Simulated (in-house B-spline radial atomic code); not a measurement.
Orbital energies and mean radii along the 20-electron series, configuration [Ar] 3d2. The effective charge is n√(-2ε), a non-relativistic measure. Computed with an all-electron radial atomic-structure program (B-spline basis): Dirac-Hartree-Fock, average of the configuration, finite nuclei.

For ions that NIST doesn't list, the configuration is carried over from the isoelectronic series.

```csv
ion,Z,energy of 2s1/2 (Eh),mean radius of 2s1/2 (bohr),energy of 2p3/2 (Eh),mean radius of 2p3/2 (bohr),energy of 3s1/2 (Eh),mean radius of 3s1/2 (bohr),energy of 3p3/2 (Eh),mean radius of 3p3/2 (bohr),effective charge of 2s1/2
Fl94+,114,-1863.53,0.038633,-1380.12,0.043231,-714.4,0.099418,-578.9,0.11249,122.1
Mc95+,115,-1914.35,0.037944,-1407.62,0.042788,-733.05,0.097854,-591.1,0.11128,123.75
Lv96+,116,-1966.53,0.037264,-1435.41,0.042353,-752.13,0.09631,-603.45,0.11009,125.43
Ts97+,117,-2020.26,0.03659,-1463.49,0.041925,-771.7,0.094782,-615.94,0.10891,127.13
Og98+,118,-2075.55,0.035922,-1491.86,0.041505,-791.75,0.09327,-628.58,0.10776,128.86
```

Task: How does the screening of 2s1/2 change?

Result: Z less the effective charge goes from -8.10 at Z = 114 to -10.86 at Z = 118.

Run times: 5 timed runs behind this needed 0.43 to 0.56 s of wall time each (median 0.52 s), on one thread (processor not recorded).
